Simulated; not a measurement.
Reactions of H₆Sn₂, SMILES `[SnH3][SnH3]`.

Gas-phase electronic energies from the program, PBE0-D4/def2-TZVP geometries. CCSD(T)/CBS adds triple-zeta CCSD(T) − MP2 to the extrapolated MP2 energy (def2 sets, frozen cores). This one scheme is used for every species, atoms too. DFT in def2-TZVPP. No spin–orbit coupling; open shells (•) take unrestricted orbitals. Spin–orbit coupling would lower the free atoms: strongly for Sn. def2 core potentials past Kr. For Se, Sn outer-core shells are correlated without core-valence functions, so the limit isn't a true one: a few kJ/mol of doubt a bond, and 10 to 20 or more in all where bonds break to atoms. Scalar relativity is left out up to krypton. One conformer a species, not always the lowest.

| reaction | ωB97M-V (kJ/mol) | CCSD/CBS(def2) (kJ/mol) |
| --- | --- | --- |
| `[SnH3][SnH3]` → 6 H• + 2 Sn• | 1772 | 1789 |
| `[SnH3][SnH3]` + `C[SiH2]C(N)F` → `C[SiH2][SnH3]` + `N[CH](F)[SnH3]` | 62 | 62 |
| `[SnH3][SnH3]` + `C[SiH2]N` → `C[SiH2][NH][SnH3]` + `[SnH4]` | 63 | 66 |
| `[SnH3][SnH3]` + `N[SiH3]` → `[SiH3][NH][SnH3]` + `[SnH4]` | 64 | 68 |
| `[SnH3][SnH3]` + `C[SeH]` → `C[Se][SnH3]` + `[SnH4]` | -7 | -4 |
| `[SnH3][SnH3]` + `OCO` → `OC[O][SnH3]` + `[SnH4]` | 61 | 66 |
| `[SnH3][SnH3]` + H–F → `[F][SnH3]` + `[SnH4]` | 9 | 21 |
| `[SnH3][SnH3]` + HCl → `[Cl][SnH3]` + `[SnH4]` | -26 | -19 |

Question: Give the CCSD(T)/CBS values in the same order. (Estimate.)

Answer: The calculation gave: 1806, 60, 64, 66, -5, 65, 23, -17 kJ/mol.

Largest T1 diagnostic: 0.014, for `[F][SnH3]`.

Wall times of runs on species here (2 to 13 atoms): PBE0-D4/def2-TZVPP single point (17 runs), 0.15 to 4.9 s each; wB97M-V/def2-TZVPP single point (17 runs), 0.55 to 20 s each; PBE0-D4/def2-TZVP relaxation (17 runs), 0.65 s to 1.9 min each; PBE0-D4/def2-TZVP vibrational analysis (12 runs), 1.2 s to 3.2 min each. They ran on 2 to 4 threads of various AMD EPYC, Arm Neoverse and Intel Xeon processors (where recorded). Some hosts were shared with other jobs. The program was a development build.
